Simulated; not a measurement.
Reactions of C₂H₄Cl₂OSi (`C=C[Si](O)(Cl)Cl`).

Program: an electronic-structure code. Geometries: PBE0-D4/def2-TZVP. ΔE: electronic, gas phase. CBS: MP2 limit from def2 TZ/QZ plus the TZ coupled-cluster correction, frozen cores. This one scheme is used for every species, atoms too. Functionals use def2-TZVPP. B3LYP here is the variant with VWN-RPA as its local correlation; programs differ in this. No spin–orbit coupling; open shells (•) take unrestricted orbitals. Spin–orbit coupling would lower the free atoms: a little for C, Cl, O, Si. Bonds to Se are less sure, by a few kJ/mol each and by 10 to 20 or more in all where they break to atoms, as the def2 sets lack core-valence functions. Scalar relativity is left out up to krypton. One conformer a species, not always the lowest.

| reaction | ωB97M-V (kcal/mol) | HF/CBS(def2) (kcal/mol) | B3LYP-D4 (kcal/mol) | CCSD/CBS(def2) (kcal/mol) | CCSD(T)/CBS(def2) (kcal/mol) |
| --- | --- | --- | --- | --- | --- |
| `C=C[Si](O)(Cl)Cl` → 2 C• + 2 Cl• + 4 H• + O• + Si• | 956.6 | 701.9 | 945.6 | 936.9 | 953.7 |
| `C=C[Si](O)(Cl)Cl` + `CCl` → `C=CCCl` + `O[SiH](Cl)Cl` | 9.5 | 8.1 | 9.5 | 9.0 | 9.1 |
| `C=C[Si](O)(Cl)Cl` + H₂ → `C=C[SiH](O)Cl` + HCl | 21.7 | 16.9 | 21.4 | 20.2 | 21.2 |
| `C=C[Si](O)(Cl)Cl` + H–F → `C=C[Si](F)(Cl)Cl` + H₂O | -8.3 | -9.9 | -8.3 | -8.3 | -8.1 |
| `C=C[Si](O)(Cl)Cl` + HCl → `O[Si](Cl)(Cl)Cl` + ethylene | -19.2 | -20.6 | -18.5 | -19.0 | -18.7 |
| `C=C[Si](O)(Cl)Cl` + H₂ → `O[SiH](Cl)Cl` + ethylene | -1.6 | -8.2 | -1.4 | -2.9 | -1.6 |
| `C=C[Si](O)(Cl)Cl` + `OC[SeH]` → `C=C[Se]CO` + `O[SiH](Cl)Cl` | 10.8 | 11.4 | 10.2 | 10.4 | 9.9 |
| `C=C[Si](O)(Cl)Cl` + H₂O → `O[Si](O)(Cl)Cl` + ethylene | -23.2 | -27.9 | -22.8 | -23.1 | -22.3 |
| `C=C[Si](O)(Cl)Cl` + CH₃OH → `CO[Si](O)(Cl)Cl` + ethylene | -24.5 | -28.1 | -24.5 | -25.0 | -24.5 |
| `C=C[Si](O)(Cl)Cl` → `C=CCl` + `O[Si]Cl` | 70.8 | 72.7 | 69.6 | 73.7 | 73.6 |

Largest T1 diagnostic: 0.014, for `O[Si]Cl`.

Wall times of runs on species here (2 to 11 atoms): PBE0-D4/def2-TZVPP single point (19 runs), 0.05 to 12 s each on 2 to 4 threads, plus one NVIDIA H100 GPU for 2 of the runs; PBE0-D4/def2-TZVP vibrational analysis (17 runs), 0.15 s to 8.1 min each on 2 to 4 threads, plus one NVIDIA H100 GPU for one of the runs. They ran on various AMD EPYC, Arm Neoverse and Intel Xeon processors (where recorded). Some hosts and some GPUs were shared with other jobs. The program was a development build.
